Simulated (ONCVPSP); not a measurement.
Scattering properties, ONCV potential for Cm

* Element: Cm
* Generator: ONCVPSP 4.0.1
* Type: optimised norm-conserving Vanderbilt (ONCV)
* Functional: LDA (Perdew-Wang 92)
* Relativity: scalar-relativistic
* Frozen core: [Xe] 4f14 5d10
* Valence charge: 18
* Reference configuration: 5f7 6s2 6p6 6d2 7s1
* Partial waves: 6s+7s: rc 2.10 bohr, ncon 4, nbas 7, qcut 6.7 1/bohr, 2 projectors; 6p: rc 1.90 bohr, ncon 4, nbas 7, qcut 4.8 1/bohr, 2 projectors, debl 4 Ha; 6d: rc 3.10 bohr, ncon 4, nbas 9, qcut 4.9 1/bohr, 2 projectors, debl 2.7 Ha; 5f: rc 1.35 bohr, ncon 5, nbas 9, qcut 13.4 1/bohr, 1 projector
* Local potential: polynomial inside 1.15 bohr (lpopt 5, dvloc0 0 Ha)
* Core correction: Teter function, fcfact 3.75, rcfact 1.75

The phase is arctan(r·R′/R) of the radial function R(r), unwrapped; energies in Ha, scanned from -4 to 5 Ha. A pole is an energy at which the radial function vanishes at the test radius. The pseudo phase is shifted by a multiple of π to meet the all-electron one at the reference energy, and phase errors are pseudo minus all-electron; the curves can meet again beyond the range given. Levels narrower than the energy grid can be missing from the lists of poles.

| channel | radius (bohr) | reference energy (Ha) | poles, all-electron | poles, pseudo | unbroken range about the reference energy with phases within 0.05 rad | phase error 1 Ha above the reference energy (rad) |
| --- | --- | --- | --- | --- | --- | --- |
| s | 2.13 | -0.16 | -1.74, 4.51 | -1.74, 4.42 | the whole range | -0.001 |
| p | 1.92 | -0.93 | 0.39 | 0.38, 1.36 | below 1.3 | -0.001 |
| d | 3.14 | -0.07 | 0.32, 2.90 | 0.32, 2.90, 3.50 | below 3.4 | -0.007 |
| f | 1.37 | -0.23 | 1.39 | 1.40 | below 4.8 | +0.001 |

Note: ghosts flagged at negative energy: s at -249.1 eV; GHOST(+) flagged for p at 36.6 eV, d at 94.6 eV. A true bound ghost makes a file unfit for plane-wave use.

Phases in the p channel:

```
E (Ha)  all-electron  pseudo
 -3.98         1.271   1.270
 -3.50         1.223   1.222
 -3.02         1.148   1.147
 -2.54         1.010   1.008
 -2.06         0.687   0.683
 -1.58        -0.192  -0.195
 -1.10        -1.032  -1.032
 -0.62        -1.340  -1.340
 -0.14        -1.479  -1.480
  0.34        -1.564  -1.565
  0.82        -1.628  -1.631
  1.30        -1.687  -1.726
  1.78        -1.751  -4.889
  2.26        -1.835  -4.976
  2.74        -1.973  -5.114
  3.22        -2.263  -5.404
  3.70        -3.014  -6.152
  4.18        -3.908  -7.044
  4.66        -4.274  -7.411
```

Timing: the ONCVPSP run behind this took 5.3 s of wall time on one thread (processor not recorded).
